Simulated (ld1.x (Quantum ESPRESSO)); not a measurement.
## Ra (Z = 88): PAW pseudisation with PBEsol, scalar-relativistic reference atom.

* Element: Ra
* Generator: ld1.x (Quantum ESPRESSO) 7.5
* Type: PAW
* Functional: PBEsol
* Relativity: scalar-relativistic
* Frozen core: [Xe] 4f14 5d10
* Valence charge: 10
* Reference configuration: 6s2 6p6 6d0 7s2 7p0
* Partial waves: 6s (bound): rcut 2.10, rcutus 2.20 bohr; 7s (bound): rcut 2.10, rcutus 2.20 bohr; 6p (bound): rcut 3.10, rcutus 3.25 bohr; 7p (bound, empty): rcut 3.10, rcutus 3.25 bohr; 6d (bound, empty): rcut 3.30, rcutus 4.45 bohr; 6d channel at 5.3 Ry: rcut 3.30, rcutus 4.45 bohr; 5f channel at 0.1 Ry: rcut 2.50, rcutus 3.45 bohr; 5f channel at 1.45 Ry: rcut 2.50, rcutus 3.45 bohr
* Local potential: all-electron potential smoothed inside 1.95 bohr (lloc = -1)
* Core correction: Bessel-smoothed model core inside 1.58 bohr
* Augmentation charge: BESSEL, radius 1.85 bohr

Q: Does the potential have ghost states?

A: Ghost state, extra bound levels that the all-electron valence spectrum of the same l lacks: d at -1159.6 eV (p not tested). A true bound ghost makes a file unfit for plane-wave use. The logarithmic derivative shows an extra or strongly shifted pseudo pole above the reference energy (s near 1.15 Ry).

Q: Is the overlap operator S = 1 + Σ q|β⟩⟨β| positive definite (Bessel basis up to 400 Ry)?

A: No: its lowest eigenvalue is -0.132, in the p channel, so the generalised eigenproblem breaks down once the basis is large enough.

Its largest configuration-test error is +1.9 meV (6s2 6p6 6d0 7s0 7p0). Test run stopped at test 6 of 7 (negative rho).

Its overlap operator is not positive definite in a basis up to 400 Ry (lowest eigenvalue p -0.13), so the file is unfit for use: the generalised eigenproblem breaks down once the basis is large enough, and its test numbers describe a broken file.

Timing: the calculation behind this took 2.9 s on one thread (processor not recorded).
